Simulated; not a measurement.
`[Cl][SnH]([Cl])[SeH]` + `CO[SiH](Cl)Cl` → `CO[Si](Cl)(Cl)[SeH]` + `[Cl][SnH2][Cl]`  (formal exchange of groups at the Se–Sn bond)

Isolated molecules relaxed with PBE0-D4/def2-TZVP; ΔE leaves out vibrations. CBS: MP2 limit from def2 TZ/QZ plus the TZ coupled-cluster correction, frozen cores. Functionals use def2-TZVPP. def2 core potentials past Kr. For Se, Sn outer-core shells are correlated without core-valence functions, which leaves a few kJ/mol of doubt a bond. Scalar relativity is left out up to krypton. Each species was taken in one conformer, which may not be the lowest.

`[Cl][SnH]([Cl])[SeH]`:

Cartesian coordinates in Å:
```
Cl 1.513 -1.141 -1.418
Sn -0.224 0.058 -0.460
Cl -2.194 -1.008 -1.034
Se -0.102 -0.093 2.035
H -0.202 1.610 -1.150
H 1.209 0.574 2.027
```

`CO[SiH](Cl)Cl`:

Z-matrix (Å, degrees):
```
C
O 1 1.415
H 1 1.093 2 110.8
H 1 1.093 2 110.9 3 121.5
H 1 1.090 2 107.7 3 -119.3
Si 2 1.613 1 126.6 3 -61.7
Cl 6 2.044 2 110.8 1 59.6
Cl 6 2.044 2 110.8 1 -59.5
H 6 1.467 2 107.9 1 -180.0
```

`CO[Si](Cl)(Cl)[SeH]`:

Cartesian coordinates in Å:
```
C 0.484 -0.974 1.326
O 0.395 0.380 0.917
Si 0.022 0.891 -0.569
Cl 1.256 0.060 -1.972
Cl 0.329 2.897 -0.568
Se -2.123 0.326 -1.011
H 1.321 -1.472 0.829
H 0.651 -0.981 2.403
H -0.439 -1.517 1.103
H -1.897 0.390 -2.460
```

`[Cl][SnH2][Cl]`:

Cartesian coordinates in Å:
```
Cl 1.773 -0.049 1.298
Sn -0.178 -0.095 0.051
Cl 0.241 1.126 -1.872
H -1.375 0.721 0.931
H -0.461 -1.702 -0.408
```

```csv
level,ΔE (kJ/mol)
B2PLYP,28.5
r2SCAN,23.5
HF/CBS(def2),36.0
CCSD/CBS(def2),28.0
```

(1) What does CCSD(T)/CBS give? (An estimate is asked.)

Largest T1 diagnostic among the species: 0.011.

Answers

(1) Computed: +26.8 kJ/mol. The listed levels differ from it by 1.7, -3.3, 9.2, 1.2 kJ/mol.

The D4 term adds −5.5 kJ/mol with B3LYP and −2.8 kJ/mol with PBE0; it sums over pairs of atoms, weighted by their polarisabilities, and B3LYP, whose exchange is more repulsive, gets the larger term. In def2-TZVPP, CCSD(T) changes the Hartree–Fock value by −12.4 kJ/mol (the triples alone add −1.1 kJ/mol) and MP2 changes it by −11.9 kJ/mol.

B3LYP here is the variant with VWN-RPA as its local correlation; programs differ in this.

CCSD(T)/CBS has its own doubt, a few kJ/mol and more with outer-core shells, so smaller differences from it don't rank the levels.

Wall times of runs on species here (5 to 10 atoms): PBE0-D4/def2-TZVPP single point (4 runs), 2.1 to 5.5 s each on 2 to 4 threads, plus one NVIDIA H100 GPU for one of the runs; PBE0-D4/def2-TZVP relaxation (4 runs), 11 to 66 s each on 2 to 4 threads, plus one NVIDIA H100 GPU for one of the runs; CCSD(T)/def2-TZVPP single point (4 runs), 11 s to 2.1 min each on 2 to 4 threads, plus one NVIDIA H100 GPU for one of the runs; PBE0-D4/def2-TZVP vibrational analysis (3 runs), 22 s to 2.3 min each on 2 to 4 threads. They ran on AMD EPYC 7R13 or Arm Neoverse V1 (where recorded). Some hosts and some GPUs were shared, and the program was a development build.
